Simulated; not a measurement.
One change: `O[SiH]([SiH3])CCl` becomes `O[SiH](Cl)CCl`.

PBE0-D4/def2-TZVP geometries, multiplicity 1. Each molecule was computed in one conformer, which needn't be the lowest.

| property | `O[SiH]([SiH3])CCl` |
| --- | --- |
| LUMO energy (PBE0/def2-TZVPP) / eV | -0.53 |
| HOMO energy (PBE/def2-TZVPP) / eV | -6.68 |
| HOMO energy (B3LYP/def2-TZVPP) / eV | -7.71 |
| HOMO–LUMO gap (ωB97M-V/def2-TZVPP) / eV | 11.31 |
| LUMO energy (ωB97M-V/def2-TZVPP) / eV | 1.30 |
| HOMO–LUMO gap (B3LYP/def2-TZVPP) / eV | 6.98 |

Q: What does the change do to each property? (Best estimate.)

A: The calculation gave: 
| property | `O[SiH](Cl)CCl` | shift |
| --- | --- | --- |
| LUMO energy (PBE0/def2-TZVPP) / eV | -0.17 | 0.36 |
| HOMO energy (PBE/def2-TZVPP) / eV | -7.02 | -0.34 |
| HOMO energy (B3LYP/def2-TZVPP) / eV | -8.16 | -0.45 |
| HOMO–LUMO gap (ωB97M-V/def2-TZVPP) / eV | 12.39 | 1.08 |
| LUMO energy (ωB97M-V/def2-TZVPP) / eV | 1.76 | 0.46 |
| HOMO–LUMO gap (B3LYP/def2-TZVPP) / eV | 7.74 | 0.76 |

With PBE0 the HOMO falls by 0.47 eV and the LUMO rises by 0.36 eV, so the gap widens by about 0.83 eV. PBE moves the HOMO by -0.34 eV and ωB97M-V by -0.62 eV.

B3LYP here is the variant with VWN-RPA as its local correlation; programs differ in this.

Positive LUMOs are unbound, so they and the gaps depend on the basis.

Wall-clock times of runs on species here (9 to 12 atoms): PBE0-D4/def2-TZVPP single point (2 runs), 4.5 to 6 s each; wB97M-V/def2-TZVPP single point (2 runs), 15 to 19 s each; PBE0-D4/def2-TZVP relaxation (2 runs), 46 to 55 s each. They ran on 4 threads of Arm Neoverse N1 or Arm Neoverse V1. The hosts were shared, and the program was a development build.
